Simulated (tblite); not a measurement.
Parent: `[CH2:1]=[CH:2][CH2:3][O:4][SiH2:5][C:6]#[N:7]` with C1–C2–C3–O4 -1°, C2–C3–O4–Si5 157°, C3–O4–Si5–C6 62°, C4H7NOSi.

The geometries are computed with GFN2-xTB (gas phase). One conformer each, not checked by frequencies here.

```tsv
coordinate of the parent	value
C1=C2	1.319 Å
C2–C3	1.499 Å
C3–O4	1.397 Å
O4–Si5	1.610 Å
Si5–C6	1.877 Å
C6≡N7	1.146 Å
C1–C2–C3	124.6°
C2–C3–O4	111.8°
C3–O4–Si5	132.9°
O4–Si5–C6	111.3°
Si5–C6–N7	179.2°
```

Problem. How does the shared frame change in `[CH2:1]=[CH:2][C@H:3]([O:4][SiH2:5][C:6]#[N:7])[CH:8]([CH3:9])[CH3:10]` with C1–C2–C3–O4 -116°, C2–C3–O4–Si5 96°, C3–O4–Si5–C6 -55°, C2–C3–C8–C9 -55°, C7H13NOSi? Atoms pair as C1 = C1, C2 = C2, C3 = C3, O4 = O4, Si5 = Si5, C6 = C6, N7 = N7 (parent first).

Solution. 
| parent | relative | value in the relative | change |
| --- | --- | --- | --- |
| C1=C2 | C1=C2 | 1.319 Å | 0.000 |
| C2–C3 | C2–C3 | 1.501 Å | +0.002 |
| C3–O4 | C3–O4 | 1.414 Å | +0.017 |
| O4–Si5 | O4–Si5 | 1.607 Å | -0.003 |
| Si5–C6 | Si5–C6 | 1.876 Å | -0.001 |
| C6≡N7 | C6≡N7 | 1.146 Å | 0.000 |
| C1–C2–C3 | C1–C2–C3 | 124.0° | -0.6 |
| C2–C3–O4 | C2–C3–O4 | 107.9° | -3.9 |
| C3–O4–Si5 | C3–O4–Si5 | 132.0° | -0.9 |
| O4–Si5–C6 | O4–Si5–C6 | 111.7° | +0.4 |
| Si5–C6–N7 | Si5–C6–N7 | 178.8° | -0.4 |

Of the parent's bonds, C3–O4 changes most (+0.017 Å). Bonds of the relative outside the shared frame: C3–C8 1.538, C8–C9 1.526, C8–C10 1.527 Å. Point group C1 → C1.

Problem. How does the shared frame change in `[CH2:1]=[CH:2][C@@H:3]([N:4]=[CH2:5])[O:6][SiH2:7][C:8]#[N:9]` with C1–C2–C3–N4 115°, C2–C3–N4–C5 -106°, C2–C3–O6–Si7 -102°, C3–O6–Si7–C8 -64°, C5H8N2OSi? Atoms pair as C1 = C1, C2 = C2, C3 = C3, O4 = O6, Si5 = Si7, C6 = C8, N7 = N9 (parent first).

Solution. 
```csv
parent,relative,value in the relative,change
C1=C2,C1=C2,1.318 Å,-0.001
C2–C3,C2–C3,1.506 Å,+0.007
C3–O4,C3–O6,1.391 Å,-0.006
O4–Si5,O6–Si7,1.626 Å,+0.016
Si5–C6,Si7–C8,1.874 Å,-0.003
C6≡N7,C8≡N9,1.146 Å,0.000
C1–C2–C3,C1–C2–C3,124.1°,-0.5
C2–C3–O4,C2–C3–O6,110.2°,-1.6
C3–O4–Si5,C3–O6–Si7,124.0°,-8.9
O4–Si5–C6,O6–Si7–C8,110.8°,-0.5
Si5–C6–N7,Si7–C8–N9,178.9°,-0.3
```

Of the parent's bonds, O4–Si5 changes most (+0.016 Å). Bonds of the relative outside the shared frame: C3–N4 1.436, N4=C5 1.250 Å. Point group C1 → C1.

Problem. How does the shared frame change in `[CH2:1]=[CH:2][C@@H:3]([O:4][SiH3:5])[O:6][SiH2:7][C:8]#[N:9]` with C1–C2–C3–O4 117°, C2–C3–O4–Si5 -65°, C2–C3–O6–Si7 -103°, C3–O6–Si7–C8 54°, C4H9NO2Si2? Atoms pair as C1 = C1, C2 = C2, C3 = C3, O4 = O6, Si5 = Si7, C6 = C8, N7 = N9 (parent first).

Solution. 
```json
{"parent": "C1=C2", "relative": "C1=C2", "value in the relative": "1.318 Å", "change": "-0.001"}
{"parent": "C2–C3", "relative": "C2–C3", "value in the relative": "1.502 Å", "change": "+0.003"}
{"parent": "C3–O4", "relative": "C3–O6", "value in the relative": "1.382 Å", "change": "-0.015"}
{"parent": "O4–Si5", "relative": "O6–Si7", "value in the relative": "1.630 Å", "change": "+0.020"}
{"parent": "Si5–C6", "relative": "Si7–C8", "value in the relative": "1.875 Å", "change": "-0.002"}
{"parent": "C6≡N7", "relative": "C8≡N9", "value in the relative": "1.146 Å", "change": "0.000"}
{"parent": "C1–C2–C3", "relative": "C1–C2–C3", "value in the relative": "123.9°", "change": "-0.7"}
{"parent": "C2–C3–O4", "relative": "C2–C3–O6", "value in the relative": "109.9°", "change": "-1.9"}
{"parent": "C3–O4–Si5", "relative": "C3–O6–Si7", "value in the relative": "122.5°", "change": "-10.4"}
{"parent": "O4–Si5–C6", "relative": "O6–Si7–C8", "value in the relative": "110.1°", "change": "-1.2"}
{"parent": "Si5–C6–N7", "relative": "Si7–C8–N9", "value in the relative": "177.5°", "change": "-1.7"}
```

Of the parent's bonds, O4–Si5 changes most (+0.020 Å). Bonds of the relative outside the shared frame: C3–O4 1.389, O4–Si5 1.628 Å. Point group C1 → C1.

Problem. How does the shared frame change in `[CH2:1]=[CH:2][C@@H:3](/[CH:4]=[N:5]/[CH3:6])[O:7][SiH2:8][C:9]#[N:10]` with C1–C2–C3–C4 -111°, C2–C3–C4–N5 -103°, C2–C3–O7–Si8 -174°, C3–O7–Si8–C9 59°, C6H10N2OSi? Atoms pair as C1 = C1, C2 = C2, C3 = C3, O4 = O7, Si5 = Si8, C6 = C9, N7 = N10 (parent first).

Solution. 
| parent | relative | value in the relative | change |
| --- | --- | --- | --- |
| C1=C2 | C1=C2 | 1.319 Å | 0.000 |
| C2–C3 | C2–C3 | 1.507 Å | +0.008 |
| C3–O4 | C3–O7 | 1.401 Å | +0.004 |
| O4–Si5 | O7–Si8 | 1.612 Å | +0.002 |
| Si5–C6 | Si8–C9 | 1.877 Å | 0.000 |
| C6≡N7 | C9≡N10 | 1.146 Å | 0.000 |
| C1–C2–C3 | C1–C2–C3 | 124.2° | -0.4 |
| C2–C3–O4 | C2–C3–O7 | 110.9° | -0.9 |
| C3–O4–Si5 | C3–O7–Si8 | 131.3° | -1.6 |
| O4–Si5–C6 | O7–Si8–C9 | 111.5° | +0.2 |
| Si5–C6–N7 | Si8–C9–N10 | 179.4° | +0.2 |

Of the parent's bonds, C2–C3 changes most (+0.008 Å). Bonds of the relative outside the shared frame: C3–C4 1.504, C4=N5 1.252, N5–C6 1.428 Å. Point group C1 → C1.

Run times: 5 timed runs behind this (GFN2-xTB geometry optimisation; inputs of 14 to 23 atoms) took 1.1 to 3.2 s of wall time each (median 1.9 s), on one thread of Arm Neoverse N1. The hosts were shared with other jobs.
